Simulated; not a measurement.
Calculated with an electronic-structure code (gas phase, PBE0-D4/def2-TZVP geometries, no zero-point term in ΔE). CCSD(T)/CBS is the MP2 limit (def2-TZVPP, def2-QZVPP) plus CCSD(T) − MP2 in def2-TZVPP, frozen cores. Functionals use def2-TZVPP. B3LYP here is the variant with VWN-RPA as its local correlation; programs differ in this. Each species was taken in one conformer, which may not be the lowest.

`CC(=O)OBF` + `O[SiH2]S` → `O[SiH2]SBF` + `CC(=O)O`  (ligand exchange at a B–O bond)

```
             level  ΔE (kJ/mol)  difference from CCSD(T)/CBS
            PBE-D4         25.6                        -12.9
         r2SCAN-D4         33.4                         -5.1
           PBE0-D4         30.4                         -8.1
           ωB97X-V         37.9                         -0.6
           ωB97M-V         38.9                          0.4
            B2PLYP         40.8                          2.3
               PBE         27.0                        -11.5
            r2SCAN         33.6                         -4.9
              PBE0         31.6                         -6.9
             B3LYP         42.2                          3.7
SCS-MP2/def2-TZVPP         40.9                          2.4
     HF/def2-QZVPP         58.3                         19.8
    MP2/def2-QZVPP         35.2                         -3.3
SCS-MP2/def2-QZVPP         40.4                          1.9
     MP2/CBS(def2)         34.0                         -4.5
    CCSD/CBS(def2)         42.1                          3.6
       CCSD(T)/CBS         38.5                            0
```

Largest T1 diagnostic among the species: 0.015.

From PBE to PBE0 (25 % exact exchange), in def2-TZVPP and without D4, ΔE moves by +4.6 kJ/mol. In def2-TZVPP, CCSD(T) changes the Hartree–Fock value by −16.5 kJ/mol (the triples alone add −3.5 kJ/mol) and MP2 changes it by −21.1 kJ/mol.

CCSD(T)/CBS has its own doubt, a few kJ/mol and more with outer-core shells, so smaller differences from it don't rank the levels.

Wall-clock times of runs on species here (7 to 10 atoms): PBE-D4/def2-TZVPP single point (4 runs), 1.1 to 3.9 s each; r2SCAN-D4/def2-TZVPP single point (4 runs), 1.6 to 7.5 s each; wB97M-V/def2-TZVPP single point (4 runs), 3.6 to 17 s each; B97M-V/def2-TZVPP single point (3 runs), 3.1 to 12 s each; PBE0-D4/def2-TZVP relaxation (4 runs), 18 to 34 s each; PBE0-D4/def2-TZVP vibrational analysis (3 runs), 43 s to 1.9 min each. They ran on 2 to 4 threads of various AMD EPYC, Arm Neoverse and Intel Xeon processors (where recorded). Some hosts were shared with other jobs. The program was a development build.
